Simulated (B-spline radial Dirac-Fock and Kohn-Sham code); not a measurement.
## Diagram lines of Ra⁴⁹⁺

System: radium as Ra⁴⁹⁺ in the configuration [Kr] 4d3.

Calculated with a radial atomic solver, using multi-electron Dirac-Fock with separately optimised hole states, Breit and Lamb-shift corrections added in first order. A line energy is the difference of two single-hole energies; the list is a selection of electric-dipole transitions between resolved j subshells. Correlation energy is missing from these numbers.

```
 line  energy (eV)  wavelength (Å)
 Kβ2'     103490.2         0.11980
Kβ2''     103258.7         0.12007
  Kβ1     100228.0         0.12370
  Kβ3      99507.4         0.12460
  Kα1      88470.7         0.14014
  Kα2      85428.0         0.14513
  Lγ3      18813.4         0.65902
  Lγ2      18581.9         0.66723
  Lγ5      17675.3         0.70146
  Lβ3      15551.3         0.79726
  Lβ1      15318.8         0.80936
  Lβ4      14830.6         0.83600
```
